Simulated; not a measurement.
The gradient vanishes at this geometry of PtF2.

```xyz
3

Pt     0.0000     0.0000    -0.0001
F      1.8265    -0.0139    -0.0009
F     -1.8266     0.0138     0.0010
```
Charge 0, spin multiplicity 3.

A frequency calculation with r2SCANh/def2-TZVP with def2 ECPs, unrestricted follows. What does it show?

Minimum. Harmonic wavenumbers (cm⁻¹): 168, 168, 681, 738. No other multiplicity that converged ends lower. At this point <S²> = 2.01. Spin–orbit coupling is left out, which matters for heavy atoms.
